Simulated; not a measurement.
One change: `CC(C)(C)[NH][Zr]([F])([F])[F]` becomes `CC(C)(C)[NH][Sn]([CH3])([CH3])[Cl]`.

PBE0-D4/def2-TZVP geometries, multiplicity 1. Each molecule was computed in one conformer, which needn't be the lowest.

Elements past krypton have def2 core potentials.

```csv
property,`CC(C)(C)[NH][Zr]([F])([F])[F]`
HOMO–LUMO gap (ωB97M-V/def2-TZVPP) / eV,10.35
LUMO energy (PBE/def2-TZVPP) / eV,-1.82
size of the dipole moment (ωB97M-V/def2-TZVPP) / D,2.98
size of the dipole moment (B3LYP/def2-TZVPP) / D,3.11
LUMO energy (B3LYP/def2-TZVPP) / eV,-1.16
HOMO–LUMO gap (PBE0/def2-TZVPP) / eV,6.49
```

(1) Give the same properties after the change, and the shifts. (Best estimate.)

## Answers

(1) The calculation gave: 
```tsv
property	`CC(C)(C)[NH][Sn]([CH3])([CH3])[Cl]`	shift
HOMO–LUMO gap (ωB97M-V/def2-TZVPP) / eV	10.50	0.15
LUMO energy (PBE/def2-TZVPP) / eV	-1.01	0.81
size of the dipole moment (ωB97M-V/def2-TZVPP) / D	2.59	-0.39
size of the dipole moment (B3LYP/def2-TZVPP) / D	2.63	-0.48
LUMO energy (B3LYP/def2-TZVPP) / eV	-0.40	0.76
HOMO–LUMO gap (PBE0/def2-TZVPP) / eV	6.57	0.08
```

With PBE0 the HOMO rises by 0.73 eV and the LUMO rises by 0.82 eV, so the gap widens by about 0.09 eV. PBE moves the HOMO by 0.71 eV and ωB97M-V by 0.71 eV. Dipoles are sizes alone; their direction can turn.

B3LYP here is the variant with VWN-RPA as its local correlation; programs differ in this.

Positive LUMOs are unbound, so they and the gaps depend on the basis.

Wall-clock times of runs on species here (19 to 25 atoms): PBE0-D4/def2-TZVPP single point (2 runs), 6.5 to 12 s each; B97M-V/def2-TZVPP single point (2 runs), 7.5 to 12 s each; wB97M-V/def2-TZVPP single point (2 runs), 16 to 17 s each; PBE0-D4/def2-TZVP relaxation (2 runs), 45 to 58 s each. They ran on one NVIDIA H100 GPU, with 5 to 6 threads of AMD EPYC 7R13 (where recorded). Some hosts and some GPUs were shared, so the times are rough. The program was a development build.
